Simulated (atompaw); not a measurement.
# Pseudopotential generation for Sr (Z = 38): PAW (atompaw), PBE, scalar-relativistic.

```json
{
 "Element": "Sr (Z = 38)",
 "Generator": "atompaw 4.2.0.5",
 "Type": "PAW",
 "Functional": "PBE",
 "Relativity": "scalar-relativistic",
 "Frozen core": "[Ar] 3d10",
 "Valence charge": "10",
 "Reference configuration": "4s2 4p6 4d0 5s1.75 5p0.25",
 "Partial waves": "4s (bound): rc 2.20 bohr; 5s (bound): rc 2.40 bohr; 4p (bound): rc 2.20 bohr; 5p (bound): rc 3.00 bohr; 4d (bound, empty): rc 3.00 bohr; 4d channel at 2.25 Ry: rc 3.00 bohr",
 "Local potential": "bessel scheme, radius 2.75 bohr",
 "Core correction": "smooth core density matched at 1.55 bohr",
 "Augmentation charge": "sinc compensation charge, radius 2.60 bohr; PAW radius 3.00 bohr; waves and projectors: custom polynom2 7 10 vanderbiltortho"
}
```

All-electron outer shells of the reference configuration (PBE, scalar-relativistic, ld1.x):

```json
{"shell": "3p", "level (eV)": "-256.50", "outermost node (bohr)": "0.19", "outermost maximum (bohr)": "0.43"}
{"shell": "3d", "level (eV)": "-128.36", "outermost node (bohr)": "–", "outermost maximum (bohr)": "0.38"}
{"shell": "4s", "level (eV)": "-41.24", "outermost node (bohr)": "0.59", "outermost maximum (bohr)": "1.19"}
{"shell": "4p", "level (eV)": "-23.16", "outermost node (bohr)": "0.61", "outermost maximum (bohr)": "1.33"}
{"shell": "5s", "level (eV)": "-3.70", "outermost node (bohr)": "1.65", "outermost maximum (bohr)": "3.67"}
{"shell": "4d", "level (eV)": "-1.51", "outermost node (bohr)": "0.65", "outermost maximum (bohr)": "2.09"}
{"shell": "5p", "level (eV)": "-1.43", "outermost node (bohr)": "1.96", "outermost maximum (bohr)": "4.83"}
```

Q: Estimate the cutoffs (Ry, on a coarse ladder) from which the occupation-weighted sum of valence levels, in a spherical-Bessel basis at the reference potential, stays within 10 and 1 mRy of its value at 400 Ry.

A: 15 Ry and 25 Ry.

Q: What does a ghost test show?

A: No extra level below or beside the all-electron valence levels (s, p, d, f tested).

Q: Is the overlap operator S = 1 + Σ q|β⟩⟨β| positive definite (Bessel basis up to 400 Ry)?

A: Yes: its lowest eigenvalue is 0.50 (p channel).

Run time: the atompaw run behind this needed 5.8 s on one thread (processor not recorded).
